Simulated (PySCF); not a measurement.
Members of one family of related compounds. The calculation used PySCF, TDDFT wB97X-D/def2-SVPD, vertical, gas phase, core orbitals frozen in the response, def2 core potentials past Kr. Geometries: PBE0-D3(BJ)/def2-SVP; one conformer of each isolated species. Triplets are in the Tamm–Dancoff approximation. Atoms past krypton carry core potentials; spin–orbit coupling is left out.

**Question.** Rank by computed HOMO energy, lowest first.
A. Sn(NCO)H3 (`O=C=[N][SnH3]`)
B. Sn(NMeEt)H3 (`CC[N](C)[SnH3]`)
C. SnH3(NHEt) (`CC[NH][SnH3]`)
D. SnEtH3 (`C[CH2][SnH3]`)
E. Sn(eta1-allyl)H3 (`C=C[CH2][SnH3]`)
F. SnMeH3 (`[CH3][SnH3]`)
G. SnIH3 (`[SnH3][I]`)
H. Sn(CF3)H3 (`F[C](F)(F)[SnH3]`)

**Answer.** H (-10.82 eV), F (-10.26 eV), A (-10.07 eV), D (-9.64 eV), G (-9.28 eV), E (-8.67 eV), C (-8.32 eV), B (-7.79 eV).

| SMILES | HOMO (eV) | T1 (eV) | gap (eV) | f (S1) | LUMO (eV) | S1 (eV) | S1 mainly |
| --- | --- | --- | --- | --- | --- | --- | --- |
| [H][Sn]([H])([H])[C](F)(F)F | -10.82 | 6.83 | 12.01 | 0.000 | 1.19 | 8.12 | H→L+1 (74%) |
| [H][Sn]([H])([H])[CH3] | -10.26 | 7.10 | 11.85 | 0.038 | 1.59 | 7.77 | H→L (76%) |
| [H][Sn]([H])([H])[N]=C=O | -10.07 | 6.56 | 11.12 | 0.001 | 1.05 | 6.88 | H-1/H→L+1 (≥60%) |
| [H][Sn]([H])([H])[CH2]C | -9.64 | 6.65 | 11.28 | 0.018 | 1.64 | 7.27 | H→L (68%) |
| [H][Sn]([H])([H])[I] | -9.28 | 4.46 | 9.37 | 0.012 | 0.09 | 4.88 | H-1/H→L (≥91%) |
| [H][Sn]([H])([H])[CH2]C=C | -8.67 | 4.19 | 10.09 | 0.481 | 1.42 | 6.36 | H→L (51%) |
| [H][Sn]([H])([H])[NH]CC | -8.32 | 4.98 | 9.91 | 0.030 | 1.59 | 5.48 | H→L+1 (74%) |
| [H][Sn]([H])([H])[N](C)CC | -7.79 | 4.66 | 9.32 | 0.021 | 1.53 | 5.12 | H→L+1 (87%) |

H and L stand for HOMO and LUMO. A slash joins orbitals within 0.01 eV of each other, whose weights are summed (≥ marks a lower bound).

- `[H][Sn]([H])([H])[C](F)(F)F`: Löwdin shares by element: HOMO carbon 27%, fluorine 26% or more, tin 23% (atoms not listed hold the other 24%); LUMO tin 56%, hydrogen 33%.
- `[H][Sn]([H])([H])[CH3]`: Löwdin shares by element: HOMO carbon 43%, tin 27%, hydrogen 10% or more (atoms not listed hold the other 20%); LUMO tin 63%, hydrogen 25% or more.
- `[H][Sn]([H])([H])[N]=C=O`: Löwdin shares by element: HOMO (one of a set within 0.03 eV) nitrogen 41%, oxygen 30%, carbon 15%, tin 6%; LUMO (one of a set within 0.03 eV) tin 54%, hydrogen 35%.
- `[H][Sn]([H])([H])[CH2]C`: Löwdin shares by element: HOMO carbon 48%, tin 24%, hydrogen 6% or more (atoms not listed hold the other 22%); LUMO tin 60%, hydrogen 26% or more.
- `[H][Sn]([H])([H])[I]`: Löwdin shares by element: HOMO (one of a set within 0.03 eV) iodine 88%, tin 8%; LUMO iodine 39%, tin 36%, hydrogen 17% or more.
- `[H][Sn]([H])([H])[CH2]C=C`: Löwdin shares by element: HOMO carbon 73%, tin 11% (atoms not listed hold the other 16%); LUMO tin 36%, carbon 26% or more, hydrogen 12% or more (atoms not listed hold the other 27%).
- `[H][Sn]([H])([H])[NH]CC`: Löwdin shares by element: HOMO nitrogen 60%, carbon 17%, tin 8% (atoms not listed hold the other 16%); LUMO tin 56%, hydrogen 30% or more.
- `[H][Sn]([H])([H])[N](C)CC`: Löwdin shares by element: HOMO nitrogen 57%, carbon 23% (atoms not listed hold the other 20%); LUMO tin 54%, hydrogen 33% or more.

Time and hardware: 8 timed runs behind this (TDDFT wB97X-D/def2-SVPD; inputs of 5 to 16 atoms) took 8.3 s to 2.9 min of wall time each (median 23 s), on one thread of Intel Xeon at 2.5 GHz (where recorded). Some hosts were shared, so the times are rough.
